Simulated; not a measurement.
Species: Dy6+. Configuration: [Kr] 4d9 4f7 5s2 5p6 (not the ground configuration). All-electron calculation, scalar-relativistic Kohn-Sham, r2SCAN, spin-polarised, spherical densities, finite nucleus; open shells are filled with parallel spins first (spin-orbit coupling, left out, can overturn this in heavy ions); meta-GGA in the generalised Kohn-Sham scheme; Fermi nuclear charge, rms radius 5.2218 fm. Program: a radial shooting solver on a logarithmic mesh with Libxc functionals.

Unscreened Slater integrals over Kohn-Sham orbitals (eV). They are taken over the spin-up orbitals.

integral,value
"F0(5p,5p)",18.608
"F2(5p,5p)",10.136
"F0(5p,4f)",22.467
"F2(5p,4f)",7.6411
"G2(5p,4f)",3.2634
"G4(5p,4f)",2.7037
"F0(5p,5s)",19.541
"G1(5p,5s)",13.283
"F0(5p,4d)",23.005
"F2(5p,4d)",6.9353
"G1(5p,4d)",1.9423
"G3(5p,4d)",1.9283
"F0(4f,4f)",36.231
"F2(4f,4f)",17.852
"F4(4f,4f)",11.336
"F6(4f,4f)",8.1951
"F0(4f,5s)",24.466
"G3(4f,5s)",3.8737
"F0(4f,4d)",38.374
"F2(4f,4d)",18.902
"F4(4f,4d)",12.194
"G1(4f,4d)",22.070
"G3(4f,4d)",14.089
"G5(4f,4d)",10.028
"F0(5s,5s)",20.691
"F0(5s,4d)",25.153
"G2(5s,4d)",2.7165
"F0(4d,4d)",41.167
"F2(4d,4d)",21.008
"F4(4d,4d)",14.103

Derived for the open shells (J is the average intra-shell exchange parameter used in DFT+U). 4d: Racah B = F2/49 - 5 F4/441 = 0.2688 eV, C = 35 F4/441 = 1.119 eV, C/B = 4.16, F4/F2 = 0.671, J = (F2 + F4)/14 = 2.508 eV. 4f: F4/F2 = 0.635, F6/F2 = 0.459, J = (286 F2 + 195 F4 + 250 F6)/6435 = 1.455 eV.

Cost: the calculation behind this took 0.44 s of wall time on one thread (processor not recorded).
